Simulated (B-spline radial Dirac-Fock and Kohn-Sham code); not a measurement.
**Scattering functions of At⁷⁴⁺**

System: astatine as At⁷⁴⁺, configuration 1s2 2s2 2p6 3s1.

Method: Dirac-Fock densities. Computed with a radial atomic solver. f₀ is the Fourier transform of the spherical electron density, S the Waller-Hartree incoherent function, and s = sin θ/λ. The electron scattering factor follows from the Mott-Bethe formula f_e = 0.023934 Å⁻¹·(Z − f₀)/s².

```
s (Å⁻¹)      f₀      S  f_e (Å)
      0  11.000  0.000        –
   0.05  10.999  0.002  708.457
    0.1  10.996  0.007  177.122
   0.15  10.990  0.015   78.727
    0.2  10.982  0.027   44.289
   0.25  10.972  0.042   28.349
    0.3  10.960  0.060   19.690
   0.35  10.946  0.082   14.469
    0.4  10.929  0.106   11.080
   0.45  10.910  0.134    8.757
    0.5  10.890  0.164    7.095
    0.6  10.842  0.234    4.930
    0.7  10.786  0.314    3.625
    0.8  10.723  0.403    2.778
    0.9  10.652  0.501    2.197
      1  10.574  0.607    1.781
    1.1  10.489  0.718    1.474
    1.2  10.398  0.836    1.240
    1.4  10.200  1.082    0.913
    1.6   9.981  1.339    0.701
    1.8   9.747  1.600    0.556
      2   9.499  1.861    0.452
    2.5   8.847  2.502    0.292
      3   8.179  3.120    0.204
    3.5   7.522  3.723    0.151
      4   6.893  4.312    0.117
      5   5.739  5.421    0.076
      6   4.730  6.387    0.053
```

f₀ starts at the number of electrons, 11, and has fallen to half at s ≈ 5.24 Å⁻¹. The sum of ⟨r²⟩ over the electrons is 0.06057 bohr². For an ion f_e diverges as s goes to zero, because of the net charge.
